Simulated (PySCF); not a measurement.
Isomers of C5H8F3N, mass 139.061 u with the commonest isotopes. Theory: PBE0/def2-SVPD in PySCF (dipole) on a GFN2-xTB geometry, gas phase. One conformer each, none proved a minimum here; rigid rotors.

Question: Order these by radius of gyration √(Σ m r²/M), largest first.
A. `[F:1][C:2]([F:3])([F:4])[CH2:5][NH:6][CH:7]1[CH2:8][CH2:9]1` with C2–C5–N6–C7 -65°, C5–N6–C7–C8 164°
B. `[H]/[N:5]=[C:4](\[CH2:3][CH2:2][CH3:1])[C:6]([F:7])([F:8])[F:9]` with C1–C2–C3–C4 -179°, C2–C3–C4–N5 -3°
C. `[CH3:1][C:2]([CH3:3])=[N:4][CH2:5][C:6]([F:7])([F:8])[F:9]` with C2–N4–C5–C6 180°

Answer: C (2.288 Å), B (2.233 Å), A (2.054 Å).

Question: Order these by rotational constant B, largest first.
A. `[F:1][C:2]([F:3])([F:4])[CH2:5][NH:6][CH:7]1[CH2:8][CH2:9]1` with C2–C5–N6–C7 -65°, C5–N6–C7–C8 164°
B. `[H]/[N:5]=[C:4](\[CH2:3][CH2:2][CH3:1])[C:6]([F:7])([F:8])[F:9]` with C1–C2–C3–C4 -179°, C2–C3–C4–N5 -3°
C. `[CH3:1][C:2]([CH3:3])=[N:4][CH2:5][C:6]([F:7])([F:8])[F:9]` with C2–N4–C5–C6 180°

Answer: A (1028 MHz), B (873.5 MHz), C (808.7 MHz).

Question: Order these by dipole moment, smallest first.
A. `[F:1][C:2]([F:3])([F:4])[CH2:5][NH:6][CH:7]1[CH2:8][CH2:9]1` with C2–C5–N6–C7 -65°, C5–N6–C7–C8 164°
B. `[H]/[N:5]=[C:4](\[CH2:3][CH2:2][CH3:1])[C:6]([F:7])([F:8])[F:9]` with C1–C2–C3–C4 -179°, C2–C3–C4–N5 -3°
C. `[CH3:1][C:2]([CH3:3])=[N:4][CH2:5][C:6]([F:7])([F:8])[F:9]` with C2–N4–C5–C6 180°

Answer: A (1.49 D), B (4.02 D), C (4.62 D).

```tsv
SMILES	point group	Ia (u·Å²)	Ib (u·Å²)	Ic (u·Å²)	κ	μa (D)	μb (D)	μc (D)
[H]/N=C(\CCC)C(F)(F)F	near Cs	163.25	578.60	644.50	-0.92	4.00	0.38	0.08
CC(C)=NCC(F)(F)F	Cs	151.89	624.96	679.51	-0.95	4.00	2.32	0.00
FC(F)(F)CNC1CC1	C1	150.71	491.76	530.45	-0.94	1.21	0.87	0.09
```

Cost: 3 timed runs behind this (TDDFT PBE0/def2-SVPD; inputs of 17 atoms) took 45 s to 2.6 min of wall time each, on one thread of Arm Neoverse V2 (where recorded). Some hosts were shared with other jobs, which can slow a run.
